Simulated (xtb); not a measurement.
CdS (SMILES [S]=[Cd]), singlet, from a rough starting geometry (GFN-xTB shapes and energies of metal compounds can be far from the true ones).

Here is a job for xtb.
```
$ xtb mol.xyz --gfn 2 --opt vtight --json

# file mol.xyz
2

Cd     0.05339929    -0.04524592    -1.09180406
S     -0.07061901     0.03476345     1.08099225
```

What does this run give for the total energy at the end of the optimisation, dipole moment?


| Property | Value |
|---|---|
| total energy at the end of the optimisation | -3.8041 Eh |
| dipole moment | 6.28 D |
